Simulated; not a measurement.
rhodium atom (Rh), quartet (core potentials on Rh).

The input:
Input:
```yaml
crystal:
  periodic: [false, false, false]
  atoms:
    - {symbol: Rh, position_ang: [0.00000000, 0.00000000, 0.00000000]}
basis:
  gaussian:
    orbitals: def2-SVP
hamiltonian:
  xc: b3lyp
magnetization: {spin_polarized: true, initial_magnetization: 3}
```

**Question.** What total energy does the program with B3LYP/def2-SVP give?

**Answer.** -110.5018 Eh

**Question.** Estimate the <S^2> that B3LYP/def2-SVP returns for this input.

**Answer.** 3.751

**Question.** What number of basis functions does B3LYP/def2-SVP give?

**Answer.** 31
